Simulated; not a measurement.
Starting geometry of a relaxation: Ge2H8Si2, drawn as [GeH3]/[SiH]=[SiH]/[GeH3].

```xyz
12

Si    -0.6939     0.7132    -0.1903
Si     0.6939    -0.7132     0.1903
Ge     2.9422    -0.1747     0.1335
Ge    -2.9422     0.1747    -0.1335
H     -0.2709     2.0866    -0.5014
H      0.2709    -2.0866     0.5014
H      3.7836    -1.4355     0.4578
H      3.3092     0.3467    -1.2792
H      3.2320     0.9284     1.1831
H     -3.7836     1.4354    -0.4578
H     -3.2320    -0.9284    -1.1831
H     -3.3092    -0.3467     1.2792
```
Charge 0, spin multiplicity 1.

**Question.** What does the optimisation end at, by PBE/def2-TZVP, restricted?

**Answer.** After 6 energy evaluations the energy has fallen by 6.46 kcal/mol and the intended bonds are there. The end point (C2h): saddle of order 3, 160i, 75i, 61i cm⁻¹. The lowest imaginary mode moves mainly H6, H5. The symmetry of the start probably held the run here.
Displaced along the imaginary mode, the structure relaxes by a further 1.59 kcal/mol and now the bonds are those of the previous point (now against before: another conformation, H–Ge–Si–Si torsions 21/100/140° against 60/180°). The end point (Ci): minimum.

Final geometry:
Distances (Å): Si1–Si2 2.172, Si1–Ge4 2.379, Si1–H5 1.498, Si2–Ge3 2.379, Si2–H6 1.498, Ge3–H7 1.549, Ge3–H8 1.549, Ge3–H9 1.546, Ge4–H10 1.549, Ge4–H11 1.546, Ge4–H12 1.549; angles (°): Si2–Si1–Ge4 121.5, Si2–Si1–H5 116.4, Ge4–Si1–H5 115.6, Si1–Si2–Ge3 121.5, Si1–Si2–H6 116.4, Ge3–Si2–H6 115.6, Si2–Ge3–H7 110.3, Si2–Ge3–H8 111.7, Si2–Ge3–H9 108.8, H7–Ge3–H8 108.0, H7–Ge3–H9 108.8, H8–Ge3–H9 109.2, Si1–Ge4–H10 110.3, Si1–Ge4–H11 108.8, Si1–Ge4–H12 111.7, H10–Ge4–H11 108.8, H10–Ge4–H12 108.0, H11–Ge4–H12 109.2.

Another start of this set ends 17.1 kcal/mol lower at this level ([SiH3][Ge]([SiH3])=[GeH2]; Cs). Bonds are judged by distance (1.2 times the sum of covalent radii, 1.32 for bridging hydrogen, 1.5 where pieces are held stiffly; atoms across a flat four-ring of two O, N, S or halogen bridges, and doubly bridged s-block atoms, are not joined).
